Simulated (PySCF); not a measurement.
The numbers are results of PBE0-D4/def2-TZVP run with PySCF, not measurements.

```python
import json, numpy as np
from pyscf import gto, dft
from fastk import lowrank_exchange
atoms = """
C      1.300154    -0.173220    -0.060219
O      0.149421    -0.634587     0.461929
C     -0.988174     0.139644     0.159903
H      1.254959     0.467352    -0.936026
H      2.158052    -0.798592     0.141201
H     -1.847828    -0.364580     0.598646
H     -1.128419     0.218720    -0.924584
H     -0.898164     1.145264     0.584160
"""
def scf(charge, spin, dm0=None):
    mol = gto.M(atom=atoms, basis='def2-tzvp', ecp={}, charge=charge, spin=spin, verbose=4, max_memory=5040)
    mf = dft.KS(mol, xc='pbe0').density_fit(auxbasis="def2-universal-jkfit")
    mf.disp = 'd4'
    mf.grids.level = 3
    mf.conv_tol = 1e-8
    mf.max_cycle = 60
    mf.kernel(dm0)
    if not mf.converged:
        mf = mf.newton().run(mf.mo_coeff, mf.mo_occ).undo_soscf()
    return mf
mf = scf(0, 1)
lowrank_exchange(mf)  # same exchange matrices as the stock routine, built faster for response steps
mo, _, stable, _ = mf.stability(return_status=True)
if not stable:
    mf.kernel(mf.make_rdm1(mo, mf.mo_occ))
e, occ = np.ravel(mf.mo_energy), np.ravel(mf.mo_occ)
ev = 27.211386245988
occupied, empty = np.sort(e[occ > 0]) * ev, np.sort(e[occ == 0]) * ev
print("highest occupied levels (eV):", np.round(occupied[-6:], 3))
print("lowest empty levels (eV):", np.round(empty[:6], 3))
res = dict(converged=bool(mf.converged), energy=mf.e_tot, dispersion=float(mf.get_dispersion()) if mf.do_disp() else 0.0, nlc=bool(mf.do_nlc()), nao=mf.mol.nao, cycles=mf.cycles,
           occupied=occupied[-8:].tolist(), empty=empty[:8].tolist(), dipole=mf.dip_moment().tolist(), s2=float(mf.spin_square()[0]),
           mulliken=mf.mulliken_pop(verbose=3)[1].tolist(), meta_lowdin=mf.mulliken_meta(verbose=3)[1].tolist())
res["spin_pop"] = mf.mulliken_spin_pop(verbose=3)[1].tolist()
json.dump(res, open("result.json", "w"))
```

Output (fastk is a local helper that only speeds up exchange builds; the second block of atomic charges is the meta-Löwdin one):

```
nuclear repulsion = 77.7659435829379
number of shells = 53
number of NR pGTOs = 178
number of NR cGTOs = 123
basis = def2-tzvp
ecp = {}

******** <class 'pyscf.df.df_jk.DFUKS'> ********
method = DFUKS
initial guess = minao
damping factor = 0
level_shift factor = 0
DIIS = <class 'pyscf.scf.diis.CDIIS'>
diis_start_cycle = 1
diis_space = 8
diis_damp = 0
SCF conv_tol = 1e-08
SCF conv_tol_grad = None
SCF max_cycles = 60
direct_scf = False
number electrons alpha = 13  beta = 12
XC library pyscf.dft.libxc version 7.1.2
    S. Lehtola, C. Steigemann, M. J. T. Oliveira, and M. A. L. Marques,  SoftwareX 7, 1–5 (2018)
XC functionals = pbe0
    C. Adamo and V. Barone,  J. Chem. Phys. 110, 6158 (1999)
    M. Ernzerhof and G. E. Scuseria,  J. Chem. Phys. 110, 5029 (1999)
radial grids:
    Treutler-Ahlrichs [JCP 102, 346 (1995); DOI:10.1063/1.469408] (M4) radial grids

becke partition: Becke, JCP 88, 2547 (1988); DOI:10.1063/1.454033
grids dens level: 3
symmetrized grids: False
small_rho_cutoff = 0
tot grids = 91360
******** <class 'pyscf.df.df.DF'> ********
auxbasis = def2-universal-jkfit
Calc dispersion correction with DFTD4.
Parameters: xc=pbe0, atm=True
init E= -154.424656645362
  alpha nocc = 13  HOMO = -0.15588741017735  LUMO = 0.0235086703387601
  beta  nocc = 12  HOMO = -0.382380386057598  LUMO = -0.155887410177346

WARN: HOMO -0.15588741017735 >= LUMO -0.155887410177346

cycle= 1 E= -154.211417296391  delta_E= 0.213  |g|= 0.309  |ddm|= 1.36
  alpha nocc = 13  HOMO = -0.130761673082919  LUMO = 0.0628936581799238
  beta  nocc = 12  HOMO = -0.250047347695314  LUMO = 0.00533053501037273
  HOMO = -0.130761673083  LUMO = 0.00533053501037  gap/eV = 3.70326
cycle= 2 E= -154.166678857252  delta_E= 0.0447  |g|= 0.472  |ddm|= 0.497
  alpha nocc = 13  HOMO = -0.178484285458513  LUMO = 0.0607863615645812
  beta  nocc = 12  HOMO = -0.329572390553576  LUMO = -0.0231897658566496
  HOMO = -0.178484285459  LUMO = -0.0231897658566  gap/eV = 4.22578
cycle= 3 E= -154.246089328778  delta_E= -0.0794  |g|= 0.0486  |ddm|= 0.324
  alpha nocc = 13  HOMO = -0.18943010167898  LUMO = 0.0596126945927011
  beta  nocc = 12  HOMO = -0.330748224925021  LUMO = -0.0286229207824391
  HOMO = -0.189430101679  LUMO = -0.0286229207824  gap/eV = 4.37579
cycle= 4 E= -154.246926643818  delta_E= -0.000837  |g|= 0.0155  |ddm|= 0.0392
  alpha nocc = 13  HOMO = -0.185533757690717  LUMO = 0.0604174681178797
  beta  nocc = 12  HOMO = -0.327273237092207  LUMO = -0.0226770119785122
  HOMO = -0.185533757691  LUMO = -0.0226770119785  gap/eV = 4.43156
cycle= 5 E= -154.247056945276  delta_E= -0.00013  |g|= 0.00501  |ddm|= 0.0142
  alpha nocc = 13  HOMO = -0.187059756551903  LUMO = 0.060371465645197
  beta  nocc = 12  HOMO = -0.327772699103015  LUMO = -0.0229871970500106
  HOMO = -0.187059756552  LUMO = -0.02298719705  gap/eV = 4.46464
cycle= 6 E= -154.247072580654  delta_E= -1.56e-05  |g|= 0.00134  |ddm|= 0.00607
  alpha nocc = 13  HOMO = -0.186975286204049  LUMO = 0.0603909915591494
  beta  nocc = 12  HOMO = -0.327573140741897  LUMO = -0.0225066582644615
  HOMO = -0.186975286204  LUMO = -0.0225066582645  gap/eV = 4.47542
cycle= 7 E= -154.247074423531  delta_E= -1.84e-06  |g|= 0.000644  |ddm|= 0.00205
  alpha nocc = 13  HOMO = -0.187033016782983  LUMO = 0.0604334254518477
  beta  nocc = 12  HOMO = -0.327507051347343  LUMO = -0.0224860443836512
  HOMO = -0.187033016783  LUMO = -0.0224860443837  gap/eV = 4.47755
cycle= 8 E= -154.247074706696  delta_E= -2.83e-07  |g|= 0.000233  |ddm|= 0.000765
  alpha nocc = 13  HOMO = -0.187048279881122  LUMO = 0.060417718605283
  beta  nocc = 12  HOMO = -0.327539957117736  LUMO = -0.0224905234219364
  HOMO = -0.187048279881  LUMO = -0.0224905234219  gap/eV = 4.47784
cycle= 9 E= -154.24707474364  delta_E= -3.69e-08  |g|= 5.54e-05  |ddm|= 0.000251
  alpha nocc = 13  HOMO = -0.187047461512982  LUMO = 0.0604221861608174
  beta  nocc = 12  HOMO = -0.327543298704796  LUMO = -0.0224923301793005
  HOMO = -0.187047461513  LUMO = -0.0224923301793  gap/eV = 4.47777
cycle= 10 E= -154.247074746122  delta_E= -2.48e-09  |g|= 1.12e-05  |ddm|= 7.33e-05
  alpha nocc = 13  HOMO = -0.187046152523816  LUMO = 0.0604214544670363
  beta  nocc = 12  HOMO = -0.327543232533849  LUMO = -0.0224920231538874
  HOMO = -0.187046152524  LUMO = -0.0224920231539  gap/eV = 4.47775
Extra cycle  E= -154.247074746219  delta_E= -9.77e-11  |g|= 8.4e-06  |ddm|= 1.9e-05
converged SCF energy = -154.247074746219  <S^2> = 0.75428303  2S+1 = 2.0042785
uhf_internal: lowest eigs of H = [0.37299569 0.41989089 0.43561549]
<class 'pyscf.df.df_jk.DFUKS'> wavefunction is stable in the internal stability analysis
highest occupied levels (eV): [-10.94  -10.023  -9.558  -9.514  -8.913  -5.09 ]
lowest empty levels (eV): [-0.612  1.567  1.644  2.454  2.558  2.654]
Calc dispersion correction with DFTD4.
Parameters: xc=pbe0, atm=True
Dipole moment(X, Y, Z, Debye): -0.84394,  0.66998, -0.74553
 ** Mulliken atomic charges   ( Nelec_alpha | Nelec_beta ) **
charge of  0C =     -0.20441  (     3.57211      2.63230 )
charge of  1O =     -0.20963  (     4.16552      4.04411 )
charge of  2C =     -0.21578  (     3.09786      3.11792 )
charge of  3H =      0.11188  (     0.42601      0.46212 )
charge of  4H =      0.13322  (     0.41496      0.45182 )
charge of  5H =      0.13744  (     0.43068      0.43187 )
charge of  6H =      0.12075  (     0.44587      0.43338 )
charge of  7H =      0.12653  (     0.44700      0.42647 )
 ** Mulliken pop alpha/beta on meta-lowdin orthogonal AOs **
 ** Mulliken atomic charges   ( Nelec_alpha | Nelec_beta ) **
charge of  0C =     -0.15942  (     3.51941      2.64001 )
charge of  1O =     -0.29520  (     4.22178      4.07342 )
charge of  2C =     -0.12932  (     3.06105      3.06827 )
charge of  3H =      0.10436  (     0.43802      0.45763 )
charge of  4H =      0.12964  (     0.42362      0.44675 )
charge of  5H =      0.13252  (     0.43339      0.43409 )
charge of  6H =      0.10641  (     0.45124      0.44234 )
charge of  7H =      0.11101  (     0.45149      0.43749 )
 ** Mulliken Spin Density (per atom)  **
spin density of  0 C =      0.93981
spin density of  1 O =      0.12141
spin density of  2 C =     -0.02007
spin density of  3 H =     -0.03611
spin density of  4 H =     -0.03686
spin density of  5 H =     -0.00119
spin density of  6 H =      0.01249
spin density of  7 H =      0.02052
```

Cost: very roughly 100 core-seconds.
